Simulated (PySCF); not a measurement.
## A series of derivatives of silole

Parent skeleton `[CH:1]1=[CH:2][SiH2:3][CH:4]=[CH:5]1`; one hydrogen on atom 1 is replaced by X. Hydrogens on one atom are averaged.

PySCF 2.14 calculation with PBE0-D3(BJ)/def2-SVP geometry and PBE0/pcSseg-1 with gauge-including orbitals; single conformer, one averaged value for each set of equivalent atoms, no solvent, no relativistic terms.

References, each an isolated molecule treated in the same way: TMS for $^{13}$C (σref 184.41) and $^{29}$Si (σref 351.99) and $^{1}$H (σref 31.27).

Parent (X = H): C1 158.3, C2 134.1, Si3 -41.7, C4 134.1, C5 158.3, H(C2) 6.37, H(Si3) 4.63, H(C4) 6.37, H(C5) 7.24 ppm. Effects are Δδ = δ(X) − δ(H), positive for deshielding.

Known members:
| X | C1 | C2 | Si3 | C4 | C5 | H(C2) | H(Si3) | H(C4) | H(C5) |
| --- | --- | --- | --- | --- | --- | --- | --- | --- | --- |
| Cl | +1.4 | -10.1 | +2.4 | +2.0 | +2.5 | -0.34 | +0.09 | +0.10 | -0.35 |
| CCl3 | +10.3 | -5.1 | +7.0 | +1.1 | +0.4 | +0.32 | +0.17 | +0.13 | +0.24 |
| iPr | +20.4 | -11.0 | +1.0 | +1.5 | -1.7 | -0.59 | +0.01 | +0.04 | +0.06 |
| 2-pyridyl | +8.7 | -7.0 | +6.9 | -1.9 | +2.9 | +0.53 | +0.29 | +0.09 | +1.63 |
| CF3 | +1.1 | +0.6 | +5.8 | +2.4 | -3.0 | +0.44 | +0.13 | +0.17 | +0.09 |

Four more derivatives gave (Δδ, ppm):
```csv
compound,C1,C2,Si3,C4,C5,H(C2),H(Si3),H(C4),H(C5)
1,+8.0,-27.9,+5.6,+1.9,-1.2,+0.42,+0.17,+0.11,-0.29
2,-3.5,-15.2,+5.2,+1.8,-2.0,+0.13,+0.20,+0.15,+0.29
3,+19.6,+47.4,+3.8,-2.9,+7.9,+1.64,+0.13,-0.06,+0.55
4,+21.2,+19.7,+2.9,-2.1,+4.3,+0.92,+0.09,-0.02,+0.51
```

Question: Their substituents are 2-furyl, BH2, BMe2, OCHO. Which is which?

Answer: 1: X = OCHO (O=COC1=C[SiH2]C=C1); 2: X = 2-furyl (C1=CC(c2ccco2)=C[SiH2]1); 3: X = BH2 (BC1=C[SiH2]C=C1); 4: X = BMe2 (CB(C)C1=C[SiH2]C=C1).

Cost: 10 timed runs behind this (PBE0/pcSseg-1 NMR shielding; inputs of 11 to 20 atoms) needed 15 s to 1.7 min of wall time each (median 45 s), on one thread of various Arm Neoverse and Intel Xeon processors (where recorded). Some hosts were shared, so the times are rough.
